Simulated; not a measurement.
Values are calculated unless marked as measured or tabulated.
All-electron atom: the copper ion Cu3+ in [Ar] 3d7.5 4s0.5 (fractional occupations, a model configuration).

Level of theory: non-relativistic Kohn-Sham, BP86, spin-unpolarised, spherical densities, point nucleus (a radial shooting solver on a logarithmic mesh with Libxc functionals).

Energy parts (Ry):
part                       energy
total                 -3275.90200
kinetic                3273.69633
electron-nucleus      -7745.07621
Hartree                1327.14105
exchange-correlation   -131.66318

Orbitals (lengths in bohr, moments of r in powers of bohr; r(max) is where P^2 peaks; r(90%) holds 90 % of the orbital's charge):
orbital  occ.  eigenvalue (Ry)   r(max)  r(90%)
1s          2        -646.8587  0.03488  0.0942
2s          2        -80.34801   0.1998   0.369
2p          6        -70.91082   0.1595   0.339
3s          2        -11.87475   0.6188    1.06
3p          6         -8.91857   0.6184    1.13
3d        7.5         -3.92830   0.5809    1.40
4s        0.5         -2.60598    1.814    2.98

The highest occupied level is 4s at -35.456 eV. Virial ratio -V/T = 2.00067.

Timing: the calculation behind this took 0.07 s on one thread (processor not recorded).
